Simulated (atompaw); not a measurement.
# protactinium: PAW (atompaw) pseudisation with PBE, scalar-relativistic reference atom.

```json
{
 "Element": "protactinium (Pa)",
 "Generator": "atompaw 4.2.0.5",
 "Type": "PAW",
 "Functional": "PBE",
 "Relativity": "scalar-relativistic",
 "Frozen core": "[Xe] 4f14 5d10",
 "Valence charge": "13",
 "Reference configuration": "5f2 6s2 6p6 6d1 7s1.75 7p0.25",
 "Partial waves": "6s (bound): rc 2.25 bohr; 7s (bound): rc 3.00 bohr; 6p (bound): rc 2.20 bohr; 7p (bound): rc 3.00 bohr; 6d (bound): rc 3.00 bohr; 6d channel at 5.15 Ry: rc 3.00 bohr; 5f (bound): rc 3.00 bohr; 5f channel at 0.7 Ry: rc 3.00 bohr",
 "Local potential": "troulliermartins scheme with l = 4 at 0 Ry, radius 2.60 bohr",
 "Core correction": "smooth core density matched at 2.75 bohr",
 "Augmentation charge": "sinc compensation charge, radius 2.45 bohr; PAW radius 3.00 bohr; waves and projectors: custom rrkj vanderbiltortho"
}
```

All-electron outer shells of the reference configuration (PBE, scalar-relativistic, ld1.x):

| shell | level (eV) | outermost node (bohr) | outermost maximum (bohr) |
| --- | --- | --- | --- |
| 5p | -197.26 | 0.41 | 0.71 |
| 5d | -93.45 | 0.43 | 0.82 |
| 6s | -46.03 | 0.80 | 1.39 |
| 6p | -22.75 | 0.91 | 1.65 |
| 7s | -4.38 | 1.79 | 3.54 |
| 5f | -2.69 | 0.45 | 1.11 |
| 6d | -2.64 | 1.10 | 2.46 |
| 7p | -1.34 | 2.27 | 5.02 |

(1) Estimate the cutoffs (Ry, on a coarse ladder) from which the occupation-weighted sum of valence levels, in a spherical-Bessel basis at the reference potential, stays within 10 and 1 mRy of its value at 400 Ry.

(2) Does the potential have ghost states?

(3) Is the overlap operator S = 1 + Σ q|β⟩⟨β| positive definite (Bessel basis up to 400 Ry)?

## Answers

(1) 15 Ry and 25 Ry.

(2) No extra level below or beside the all-electron valence levels (s, p, d, f tested). The logarithmic derivative shows an extra or strongly shifted pseudo pole above the reference energy (s near 1.20 Ry).

(3) Yes: its lowest eigenvalue is 0.05 (p channel).

The atompaw run behind this took 10 s of wall time on one thread (processor not recorded).
